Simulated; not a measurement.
The same atomization along the group B, Al, Ga, In.

Gas-phase electronic energies from the program, PBE0-D4/def2-TZVP geometries. CBS: MP2 limit from def2 TZ/QZ plus the TZ coupled-cluster correction, frozen cores. This one scheme is used for every species, atoms too. Open shells (•) are unrestricted, without spin–orbit coupling. Spin–orbit coupling would lower the free atoms: a little for Al, B, C; clearly for Ga; strongly for In. def2 core potentials past Kr. For Ga, In outer-core shells are correlated without core-valence functions, so the limit isn't a true one: a few kJ/mol of doubt a bond, and 10 to 20 or more in all where bonds break to atoms. Scalar relativity is left out up to krypton.

(1) Order these by ΔE at CCSD(T)/CBS, lowest first. (An estimate is asked.)
A. `C[NH+](C)[GaH3-]` → 2 C• + 10 H• + Ga• + N•
B. `C[NH+](C)[InH3-]` → 2 C• + 10 H• + In• + N•
C. `[BH3-][NH+](C)C` → 2 C• + 10 H• + B• + N•
D. `C[NH+](C)[AlH3-]` → 2 C• + 10 H• + Al• + N•

Largest T1 diagnostic: 0.018, for Al•.

Results:

(1) B (+1072.4 kcal/mol), A (+1100.1 kcal/mol), D (+1120.2 kcal/mol), C (+1191.2 kcal/mol).

For atomizations the MP2-based limit and the directly extrapolated one differ by several kJ/mol either way, and by 10 to 25 for some Ge, Se and Sn compounds, so smaller differences from it don't rank the levels.

Wall-clock times of runs on species here (14 atoms): PBE0-D4/def2-TZVP relaxation (4 runs), 16 to 47 s each; PBE0-D4/def2-TZVP vibrational analysis (4 runs), 2.3 to 5.8 min each. They ran on 4 threads of Arm Neoverse V1 or Arm Neoverse V2 (where recorded). Some hosts were shared, so the times are rough. The program was a development build.
